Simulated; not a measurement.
Ionisation ladder of praseodymium, from Pr to Pr21+. Each ion is in the ground configuration listed by NIST, and IE = E(next ion) - E(this ion). Method: scalar-relativistic Kohn-Sham, PBE, spin-polarised, spherical densities, finite nucleus; open shells are filled with parallel spins first (spin-orbit coupling, left out, can overturn this in heavy ions); Fermi nuclear charge, rms radius 4.8919 fm; computed with a radial shooting solver on a logarithmic mesh with Libxc functionals.

| species | configuration | E (hartree) | IE, Delta-SCF (eV) | -e(HOMO) (eV) | HOMO | <r> HOMO (bohr) | IE, NIST (eV) | kind | error (eV) |
|---|---|---|---|---|---|---|---|---|---|
| Pr | [Xe] 4f3 6s2 | -9236.9123 | 5.420 | 1.846 | 4f up | 1.18 | 5.470 | semi-emp. | -0.051 |
| Pr+ | [Xe] 4f3 6s1 | -9236.7131 | 10.873 | 7.701 | 4f up | 1.16 | 10.63 | semi-emp. | +0.242 |
| Pr2+ | [Xe] 4f3 | -9236.3135 | 22.261 | 14.535 | 4f up | 1.13 | 21.624 | exp. | +0.637 |
| Pr3+ | [Xe] 4f2 | -9235.4954 | 39.528 | 30.417 | 4f up | 1.01 | 38.98 | semi-emp. | +0.547 |
| Pr4+ | [Xe] 4f1 | -9234.0428 | 59.121 | 48.928 | 4f up | 0.929 | 57.53 | semi-emp. | +1.591 |
| Pr5+ | [Xe] | -9231.8701 | 89.045 | 76.798 | 5p | 1.55 | 82 | theory | +7.045 |
| Pr6+ | [Kr] 4d10 4f1 5s2 5p4 | -9228.5978 | 93.877 | 80.587 | 4f up | 0.894 | 97 | theory | -3.123 |
| Pr7+ | [Kr] 4d10 4f1 5s2 5p3 | -9225.1479 | 112.01 | 97.414 | 4f up | 0.878 | 112 | theory | 0.0 |
| Pr8+ | [Kr] 4d10 4f1 5s2 5p2 | -9221.0315 | 129.64 | 114.57 | 4f up | 0.860 | 131 | theory | -1.4 |
| Pr9+ | [Kr] 4d10 4f2 5s2 | -9216.2672 | 141.64 | 125.94 | 4f up | 0.864 | 148 | theory | -6.4 |
| Pr10+ | [Kr] 4d10 5s2 5p1 | -9211.0620 | 159.75 | 152.24 | 5p up | 1.40 | 162 | theory | -2.3 |
| Pr11+ | [Kr] 4d10 5s2 | -9205.1914 | 200.15 | 191.88 | 5s | 1.27 | 196 | theory | +4.2 |
| Pr12+ | [Kr] 4d10 5s1 | -9197.8361 | 218.77 | 210.32 | 5s up | 1.26 | 217.0 | semi-emp. | +1.8 |
| Pr13+ | [Kr] 4d10 | -9189.7962 | 351.44 | 336.26 | 4d | 0.689 | 350 | theory | +1.4 |
| Pr14+ | [Kr] 4d9 | -9176.8811 | 382.45 | 366.98 | 4d down | 0.680 | 378 | theory | +4.5 |
| Pr15+ | [Kr] 4d8 | -9162.8263 | 414.04 | 398.29 | 4d down | 0.670 | 412 | theory | +2.0 |
| Pr16+ | [Kr] 4d7 | -9147.6107 | 446.15 | 430.16 | 4d down | 0.661 | 445 | theory | +1.1 |
| Pr17+ | [Kr] 4d6 | -9131.2150 | 478.72 | 462.53 | 4d down | 0.652 | 478 | theory | +0.7 |
| Pr18+ | [Kr] 4d5 | -9113.6223 | 521.06 | 504.11 | 4d up | 0.642 | 516 | theory | +5.1 |
| Pr19+ | [Kr] 4d4 | -9094.4737 | 555.65 | 538.44 | 4d up | 0.634 | 554 | theory | +1.7 |
| Pr20+ | [Kr] 4d3 | -9074.0540 | 590.76 | 573.31 | 4d up | 0.626 | 590 | theory | +0.8 |
| Pr21+ | [Kr] 4d2 | -9052.3439 | 626.34 | 608.67 | 4d up | 0.619 | 627 | theory | -0.7 |

Reference values: NIST Atomic Spectra Database (exp. = measured, semi-emp. = semi-empirical, theory = theoretical value adopted there). The ionisation energy per charge of the ion left behind rises most, in proportion, at Pr13+ ([Kr] 4d10), from 16.829 to 25.103 eV. Against the entries that are not theoretical the mean signed error is +1.5 % and the largest +2.9 %. Open shells are spherical and high-spin; term and fine-structure splittings are not resolved. Spin-orbit splitting is averaged out at the scalar-relativistic level.

Run times: 23 timed runs behind this took 0.16 to 0.24 s of wall time each (median 0.19 s), on one thread (processor not recorded).
